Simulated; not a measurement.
Values are calculated unless marked as measured or tabulated.
Species: Lv. Configuration: [Rn] 5f14 6d10 7s2 7p4 (a chosen configuration; the ground configuration is not known).

Level of theory: scalar-relativistic Kohn-Sham, PBEsol, spin-polarised, spherical densities, finite nucleus; open shells are filled with parallel spins first (spin-orbit coupling, left out, can overturn this in heavy ions); Fermi nuclear charge, rms radius 6.12 fm (estimated from 0.836 A^(1/3) + 0.57 fm); hard spherical wall at 3.5 bohr (a radial shooting solver on a logarithmic mesh with Libxc functionals).

Energy parts (hartree):
total: -51632.1275
kinetic: 70693.4752
electron-nucleus: -139768.9023
Hartree: 18163.9317
exchange-correlation: -720.6320

Orbitals (lengths in bohr, moments of r in powers of bohr; r(max) is where P^2 peaks):
orbital,occ.,eigenvalue (hartree),r(max),<r^2>
1s up,1,-7787.752,0.004749,0.0001234
1s down,1,-7787.750,0.004749,0.0001234
2s up,1,-1614.582,0.03187,0.001785
2s down,1,-1614.581,0.03187,0.001785
2p up,3,-1179.565,0.03033,0.001944
2p down,3,-1179.564,0.03033,0.001944
3s up,1,-436.4639,0.09306,0.01172
3s down,1,-436.4629,0.09306,0.01172
3p up,3,-321.0289,0.1030,0.01456
3p down,3,-321.0279,0.1030,0.01456
3d up,5,-256.1866,0.08573,0.01255
3d down,5,-256.1857,0.08573,0.01255
4s up,1,-126.8692,0.2067,0.05228
4s down,1,-126.8679,0.2067,0.05228
4p up,3,-89.58631,0.2348,0.06803
4p down,3,-89.58498,0.2348,0.06802
4d up,5,-64.96855,0.2379,0.07355
4d down,5,-64.96717,0.2379,0.07355
4f up,7,-42.81058,0.1997,0.06585
4f down,7,-42.80926,0.1997,0.06585
5s up,1,-33.98727,0.4099,0.1988
5s down,1,-33.98485,0.4099,0.1988
5p up,3,-21.44794,0.4750,0.2725
5p down,3,-21.44564,0.4750,0.2724
5d up,5,-12.35074,0.5213,0.3462
5d down,5,-12.34791,0.5213,0.3462
6s up,1,-6.53682,0.8001,0.7890
6s down,1,-6.53072,0.8001,0.7891
5f up,7,-4.12452,0.5663,0.4747
5f down,7,-4.12074,0.5662,0.4745
6p up,3,-2.99995,0.9747,1.244
6p down,3,-2.99420,0.9750,1.242
6d up,5,-0.53924,1.225,2.262
6d down,5,-0.52312,1.222,2.225
7s up,1,-0.39307,1.760,3.739
7s down,1,-0.35245,1.744,3.691
7p up,3,0.39340,2.204,4.888
7p down,1,0.45019,2.194,4.864
6f up,0,1.05245,2.079,4.498
6f down,0,1.10077,2.047,4.439
7d up,0,1.31194,2.521,5.327
7d down,0,1.36580,2.518,5.352

The highest occupied level is 7p down at 12.250 eV. Summed over all electrons, <r^2> = 72.99 bohr^2, which gives a Langevin (diamagnetic) susceptibility term of -57.8 x 10^-6 cm^3/mol.

The calculation behind this took 0.45 s of wall time on one thread (processor not recorded).
